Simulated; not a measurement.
One change: `O[Si](O)(O)[O][Ti]([Cl])([Cl])[Cl]` becomes `CO[Si](O)(O)O`.

PBE0-D4/def2-TZVP geometries, multiplicity 1. Each molecule was computed in one conformer, which needn't be the lowest.

Scalar relativity is left out up to krypton.

| property | `O[Si](O)(O)[O][Ti]([Cl])([Cl])[Cl]` |
| --- | --- |
| HOMO energy (ωB97M-V/def2-TZVPP) / eV | -11.48 |
| LUMO energy (PBE0/def2-TZVPP) / eV | -3.22 |
| LUMO energy (B3LYP/def2-TZVPP) / eV | -3.45 |
| size of the dipole moment (ωB97M-V/def2-TZVPP) / D | 2.59 |
| HOMO–LUMO gap (PBE0/def2-TZVPP) / eV | 6.08 |
| size of the dipole moment (PBE/def2-TZVPP) / D | 2.67 |

(1) What does the change do to each property? (Best estimate.)

Answers

(1) The calculation gave: 
```json
{"property": "HOMO energy (ωB97M-V/def2-TZVPP) / eV", "`CO[Si](O)(O)O`": "-10.73", "shift": "0.75"}
{"property": "LUMO energy (PBE0/def2-TZVPP) / eV", "`CO[Si](O)(O)O`": "0.43", "shift": "3.65"}
{"property": "LUMO energy (B3LYP/def2-TZVPP) / eV", "`CO[Si](O)(O)O`": "0.04", "shift": "3.49"}
{"property": "size of the dipole moment (ωB97M-V/def2-TZVPP) / D", "`CO[Si](O)(O)O`": "0.24", "shift": "-2.35"}
{"property": "HOMO–LUMO gap (PBE0/def2-TZVPP) / eV", "`CO[Si](O)(O)O`": "8.72", "shift": "2.64"}
{"property": "size of the dipole moment (PBE/def2-TZVPP) / D", "`CO[Si](O)(O)O`": "0.25", "shift": "-2.42"}
```

With PBE0 the HOMO rises by 1.01 eV and the LUMO rises by 3.65 eV, so the gap widens by about 2.64 eV. PBE moves the HOMO by 1.17 eV and ωB97M-V by 0.75 eV. Dipoles are sizes alone; their direction can turn.

B3LYP here is the variant with VWN-RPA as its local correlation; programs differ in this.

Positive LUMOs are unbound, so they and the gaps depend on the basis.

Wall-clock times of runs on species here (12 atoms): PBE0-D4/def2-TZVPP single point (2 runs), 3.4 to 7 s each on 4 threads, plus one NVIDIA H100 GPU for one of the runs; PBE0-D4/def2-TZVP vibrational analysis (2 runs), 1.9 to 3.2 min each on 4 threads, plus one NVIDIA H100 GPU for one of the runs. They ran on AMD EPYC 7R13 or Arm Neoverse V2. The hosts and some GPUs were shared, so the times are rough. The program was a development build.
